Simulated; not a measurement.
Reactions of H8N2SSi2, SMILES `N[SiH2]S[SiH2]N`.

Program: an electronic-structure code. Geometries: PBE0-D4/def2-TZVP. ΔE: electronic, gas phase. CCSD(T)/CBS adds triple-zeta CCSD(T) − MP2 to the extrapolated MP2 energy (def2 sets, frozen cores). This one scheme is used for every species. DFT in def2-TZVPP. Open shells (•) are unrestricted, without spin–orbit coupling. For Ge outer-core shells are correlated without core-valence functions, which leaves a few kJ/mol of doubt a bond. Scalar relativity is left out up to krypton. One conformer a species, not always the lowest.

```json
{"reaction": "`N[SiH2]S[SiH2]N` → `N[SiH2][S]`• + `N[SiH2]`•", "PBE0-D4 (kJ/mol)": "390", "CCSD/CBS(def2) (kJ/mol)": "396", "B2PLYP (kJ/mol)": "377", "ωB97M-V (kJ/mol)": "407", "CCSD(T)/CBS(def2) (kJ/mol)": "407"}
{"reaction": "`N[SiH2]S[SiH2]N` + `C[SiH2]O` → `C[SiH2]O[SiH2]N` + `N[SiH2]S`", "PBE0-D4 (kJ/mol)": "-37", "CCSD/CBS(def2) (kJ/mol)": "-54", "B2PLYP (kJ/mol)": "-55", "ωB97M-V (kJ/mol)": "-47", "CCSD(T)/CBS(def2) (kJ/mol)": "-48"}
{"reaction": "`N[SiH2]S[SiH2]N` + `N=C(F)S` → `N=C(F)S[SiH2]N` + `N[SiH2]S`", "PBE0-D4 (kJ/mol)": "16", "CCSD/CBS(def2) (kJ/mol)": "11", "B2PLYP (kJ/mol)": "9", "ωB97M-V (kJ/mol)": "13", "CCSD(T)/CBS(def2) (kJ/mol)": "13"}
{"reaction": "`N[SiH2]S[SiH2]N` + `[SH][GeH3]` → `N[SiH2][S][GeH3]` + `N[SiH2]S`", "PBE0-D4 (kJ/mol)": "10", "CCSD/CBS(def2) (kJ/mol)": "5", "B2PLYP (kJ/mol)": "6", "ωB97M-V (kJ/mol)": "10", "CCSD(T)/CBS(def2) (kJ/mol)": "7"}
{"reaction": "`N[SiH2]S[SiH2]N` + H₂S → `N[SiH2]S` + `N[SiH2]S`", "PBE0-D4 (kJ/mol)": "19", "CCSD/CBS(def2) (kJ/mol)": "15", "B2PLYP (kJ/mol)": "13", "ωB97M-V (kJ/mol)": "19", "CCSD(T)/CBS(def2) (kJ/mol)": "18"}
{"reaction": "`N[SiH2]S[SiH2]N` + H₂ → `N[SiH2]S[SiH3]` + NH₃", "PBE0-D4 (kJ/mol)": "39", "CCSD/CBS(def2) (kJ/mol)": "38", "B2PLYP (kJ/mol)": "37", "ωB97M-V (kJ/mol)": "44", "CCSD(T)/CBS(def2) (kJ/mol)": "42"}
{"reaction": "`N[SiH2]S[SiH2]N` + `N[Si](O)(O)O` → `N[SiH2]O[Si](N)(O)O` + `N[SiH2]S`", "PBE0-D4 (kJ/mol)": "-39", "CCSD/CBS(def2) (kJ/mol)": "-51", "B2PLYP (kJ/mol)": "-52", "ωB97M-V (kJ/mol)": "-48", "CCSD(T)/CBS(def2) (kJ/mol)": "-48"}
{"reaction": "`N[SiH2]S[SiH2]N` + H–F → `N[SiH2]S[SiH2]F` + NH₃", "PBE0-D4 (kJ/mol)": "-74", "CCSD/CBS(def2) (kJ/mol)": "-81", "B2PLYP (kJ/mol)": "-87", "ωB97M-V (kJ/mol)": "-80", "CCSD(T)/CBS(def2) (kJ/mol)": "-78"}
{"reaction": "`N[SiH2]S[SiH2]N` + `O[SiH2][SiH3]` → `N[SiH2]O[SiH2][SiH3]` + `N[SiH2]S`", "PBE0-D4 (kJ/mol)": "-41", "CCSD/CBS(def2) (kJ/mol)": "-55", "B2PLYP (kJ/mol)": "-55", "ωB97M-V (kJ/mol)": "-51", "CCSD(T)/CBS(def2) (kJ/mol)": "-50"}
{"reaction": "`N[SiH2]S[SiH2]N` + `BO` → `BO[SiH2]N` + `N[SiH2]S`", "PBE0-D4 (kJ/mol)": "-11", "CCSD/CBS(def2) (kJ/mol)": "-29", "B2PLYP (kJ/mol)": "-31", "ωB97M-V (kJ/mol)": "-22", "CCSD(T)/CBS(def2) (kJ/mol)": "-23"}
```

Largest T1 diagnostic: 0.017, for `N[SiH2][S]`•.

Wall times of runs on species here (2 to 15 atoms): PBE0-D4/def2-TZVPP single point (22 runs), 0.05 to 13 s each on 2 to 4 threads, plus one NVIDIA H100 GPU for 3 of the runs; B97M-V/def2-TZVPP single point (16 runs), 0.15 to 26 s each on 2 to 4 threads; wB97M-V/def2-TZVPP single point (22 runs), 0.15 to 32 s each on 2 to 4 threads, plus one NVIDIA H100 GPU for 3 of the runs; CCSD(T)/def2-TZVPP single point (22 runs), 0.1 s to 12 min each on 2 to 4 threads, plus one NVIDIA H100 GPU for 4 of the runs; PBE0-D4/def2-TZVP relaxation (22 runs), 0.15 s to 3.9 min each on 2 to 4 threads, plus one NVIDIA H100 GPU for 3 of the runs; PBE0-D4/def2-TZVP vibrational analysis (16 runs), 0.15 s to 6.4 min each on 2 to 4 threads. They ran on various AMD EPYC and Arm Neoverse processors (where recorded). Some hosts and some GPUs were shared, and the program was a development build.
